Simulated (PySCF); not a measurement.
All values: UKS B3LYP (pcH-1 on C Cl H N O Si) in PySCF, non-relativistic with spin–orbit coupling as a perturbation, on GFN2-xTB geometries; isolated species, one conformer each; SCF stability not tested in every run; the geometry of [H]/N=C1\[CH]N[C@H]1C#CC has an imaginary frequency at that level. Couplings are averaged over nuclei equivalent by connectivity (but not across a short bond from an atom whose three angles sum to over 350°); widths count isotopes of over 50 % abundance and splittings of 0.05 mT or more. Couplings are sensitive to structure, and on GFN2-xTB geometries they can be far from those on DFT ones, by a factor of two or more for some ions and for spin on atoms past the first row.

(1) Order by largest Mulliken spin population on one atom, per unpaired electron, smallest first.
A. `[H]/N=C1\[CH]N[C@H]1C#CC` [radical]
B. `C/N=C1\[CH][C@H](C#N)C1` [radical]
C. `[SiH2]Cl` [radical]
D. `[CH]1CC2(CC2)O1` [radical]

(2) Order by excess of ⟨S²⟩ over the exact value, largest first.
A. `[H]/N=C1\[CH]N[C@H]1C#CC` [radical]
B. `[SiH2]Cl` [radical]
C. `C/N=C1\[CH][C@H](C#N)C1` [radical]
D. `[CH]1CC2(CC2)O1` [radical]

## Answers

(1) A (0.55), B (0.74), D (0.86), C (0.89).

(2) C (0.026), A (0.013), D (0.003), B (0.001).

```json
{"species": "C/N=C1\\[CH][C@H](C#N)C1", "largest spin population on": "carbon bonded to 2 C and H", "population": "0.74", "g_iso": "2.0035", "⟨S²⟩": "0.776"}
{"species": "[SiH2]Cl", "largest spin population on": "silicon bonded to Cl and 2 H", "population": "0.89", "g_iso": "2.0060", "⟨S²⟩": "0.751"}
{"species": "[CH]1CC2(CC2)O1", "largest spin population on": "carbon bonded to C, O and H", "population": "0.86", "g_iso": "2.0034", "⟨S²⟩": "0.753"}
{"species": "[H]/N=C1\\[CH]N[C@H]1C#CC", "largest spin population on": "carbon bonded to C, N and H", "population": "0.55", "g_iso": "2.0032", "⟨S²⟩": "0.763"}
```

Means can hide wide spreads in the frozen geometry: C/N=C1\[CH][C@H](C#N)C1, 3 × 1H from 0 to 66 MHz (mean 43). The drawing needn't show where the spin sits: the atom drawn as the radical centre holds a spin population of 0.55 in [H]/N=C1\[CH]N[C@H]1C#CC.

Cost: 4 timed runs behind this (inputs of 4 to 15 atoms) took 8.2 to 65 s of wall time each, on one thread of Arm Neoverse V1 or Arm Neoverse V2. The hosts were shared with other jobs, which can slow a run.
